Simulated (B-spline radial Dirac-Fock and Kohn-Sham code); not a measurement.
# Two-hole binding energies of Cf⁵⁺

System: Cf⁵⁺, configuration [Rn] 5f7.

Input file task.json (cfg lists n, l and occupation; rrms is the nuclear radius in fm):

```json
{"items": [{
  "Z": 98,
  "q": 5,
  "cfg": [[1, 0, 2], [2, 0, 2], [2, 1, 6], [3, 0, 2], [3, 1, 6], [3, 2, 10], [4, 0, 2], [4, 1, 6], [4, 2, 10], [4, 3, 14], [5, 0, 2], [5, 1, 6], [5, 2, 10], [5, 3, 7], [6, 0, 2], [6, 1, 6]],
  "A": 251,
  "rrms": 5.8435,
  "do": ["binding", "quiet", "double"]
}]}
```

Launch: `python xray_run.py task.json out`

The computed values come from an atomic code on a B-spline grid: Dirac-Fock energy differences between relaxed states, corrected for Breit and QED terms. U is the two-hole binding energy less the two single-hole energies, the effective repulsion of the holes after relaxation. Each two-hole energy is an average over J within one jj subconfiguration.

```tsv
holes	E(a) (eV)	E(b) (eV)	E(ab) (eV)	U (eV)
1s⁻¹ 2p3/2⁻¹	135010.3	19981.8	155481.9	489.8
1s⁻¹ 3p3/2⁻¹	135010.3	5203.4	140378.3	164.6
2s⁻¹ 2p1/2⁻¹	26095.7	25183.7	51633.9	354.4
2p1/2⁻²	25183.7	25183.7	50856.8	489.3
2s⁻¹ 3d3/2⁻¹	26095.7	4563.2	30813.8	154.9
2p1/2⁻¹ 3p3/2⁻¹	25183.7	5203.4	30531.4	144.3
2p1/2⁻¹ 3d5/2⁻¹	25183.7	4326.4	29659.4	149.3
2p3/2⁻¹ 3d3/2⁻¹	19981.8	4563.2	24701.2	156.2
3p3/2⁻²	5203.4	5203.4	10502.7	96.0
3d3/2⁻²	4563.2	4563.2	?	?
4d3/2⁻¹ 4d5/2⁻¹	1072.8	1013.0	2129.7	44.0
4d5/2⁻²	1013.0	1013.0	2068.8	42.9
5d3/2⁻¹ 5d5/2⁻¹	214.2	201.4	438.5	22.9
5d5/2⁻²	201.4	201.4	425.3	22.4
```

**Question.** Give the missing two-hole energy and U.

**Answer.** E(ab) = 9242.4 eV and U = 116.0 eV.
